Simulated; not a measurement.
Consider the redistribution: `[OH][GeH]` + `CC(C)[O][Ga]([Br])[O][SiH3]` → `CC(C)[O][Ge][OH]` + `[SiH3][O][GaH][Br]`.

Calculated with an electronic-structure code (gas phase, PBE0-D4/def2-TZVP geometries, no zero-point term in ΔE). CCSD(T)/CBS is the MP2 limit (def2-TZVPP, def2-QZVPP) plus CCSD(T) − MP2 in def2-TZVPP, frozen cores. DFT in def2-TZVPP. For Br, Ga, Ge outer-core shells are correlated without core-valence functions, which leaves a few kJ/mol of doubt a bond. Scalar relativity is left out up to krypton. One conformer a species, not always the lowest.

**Question.** Is it downhill or uphill in electronic energy at CCSD(T)/CBS, and by how much? (Estimate.)

**Answer.** Computed: Downhill: ΔE = -0.63 eV.

**Question.** What do these levels give: PBE-D4, PBE0-D4, ωB97X-V, B2PLYP, PBE0, SCS-MP2/def2-TZVPP, CCSD/def2-TZVPP, CCSD(T)/def2-TZVPP, HF/def2-QZVPP, MP2/def2-QZVPP, SCS-MP2/def2-QZVPP, CCSD/CBS(def2)? (An estimate is asked.)

**Answer.** Computed: PBE-D4 -0.70, PBE0-D4 -0.66, ωB97X-V -0.66, B2PLYP -0.65, PBE0 -0.68, SCS-MP2/def2-TZVPP -0.58, CCSD/def2-TZVPP -0.56, CCSD(T)/def2-TZVPP -0.57, HF/def2-QZVPP -0.56, MP2/def2-QZVPP -0.65, SCS-MP2/def2-QZVPP -0.61, CCSD/CBS(def2) -0.62 eV.

Largest T1 diagnostic among the species: 0.016.

From PBE to PBE0 (25 % exact exchange), in def2-TZVPP and without D4, ΔE moves by +0.03 eV.

Wall times of runs on species here (4 to 8 atoms): CCSD(T)/def2-QZVPP single point, 2 s on one NVIDIA H100 GPU, with 2 threads; PBE0-D4/def2-TZVP vibrational analysis (2 runs), 14 s to 2.5 min each on 2 to 4 threads. The processor was AMD EPYC 7R13 (where recorded). Some hosts and some GPUs were shared with other jobs. The program was a development build.
